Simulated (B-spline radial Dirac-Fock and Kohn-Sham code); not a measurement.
**X-ray lines that fill the M3 vacancy in Cf²⁺**

System: californium as Cf²⁺, configuration [Rn] 5f10, inside a Watson sphere of charge -2 and radius 2 Å (a model of the Madelung potential; inside it an electron's potential energy is raised by 14.4 eV).

The run's input, task.json:

```json
{"items": [{
  "Z": 98,
  "q": 2,
  "cfg": [[1, 0, 2], [2, 0, 2], [2, 1, 6], [3, 0, 2], [3, 1, 6], [3, 2, 10], [4, 0, 2], [4, 1, 6], [4, 2, 10], [4, 3, 14], [5, 0, 2], [5, 1, 6], [5, 2, 10], [5, 3, 10], [6, 0, 2], [6, 1, 6]],
  "A": 251,
  "rrms": 5.8435,
  "watson": [-2, 2.0],
  "do": ["binding", "quiet", "decay"],
  "holes": ["K", "L1", "L2", "L3", "M1", "M2", "M3", "M4", "M5", "N1", "N2", "N3", "N4", "N5", "N6", "N7"]
}]}
```

Launch: `python xray_run.py task.json out`

Level of theory: a relativistic independent-particle model: LDA orbitals of the hole state, radiative multipoles to third order, Auger rates from the Coulomb interaction with a continuum orbital, Dirac-Fock energies; a B-spline atomic structure program.

```
 line  multipole  energy (eV)  width (meV)  share (%)
M3-M4         E1        640.0        0.183     0.0895
M3-M5         E1        876.8         4.57       2.23
M3-N1         E1       3305.2         32.3       15.8
M3-N2         E2       3496.1        0.119     0.0580
M3-N3         E2       3829.2        0.101     0.0494
M3-N4         E1       4130.1         14.9       7.29
   Mγ         E1       4189.9          110       53.8
M3-N6         E2       4587.9        0.311      0.152
M3-N7         E2       4603.7         1.85      0.903
M3-O1         E1       4704.4         8.57       4.18
M3-O4         E1       4984.9         3.49       1.70
M3-O5         E1       4997.4         26.4       12.9
M3-P1         E1       5066.5         1.72      0.839
M3-O7         E2       5124.4        0.113     0.0551
```

The listed lines hold 100.0 % of the radiative rate. The radiative width is 0.205 eV in the length form and 0.204 eV in the velocity form; the two differ because the transition energies are not eigenvalue differences of the potential that gave the orbitals.

Values without a named source are computed, but for edge energies of neutral atoms, which are taken from tables.
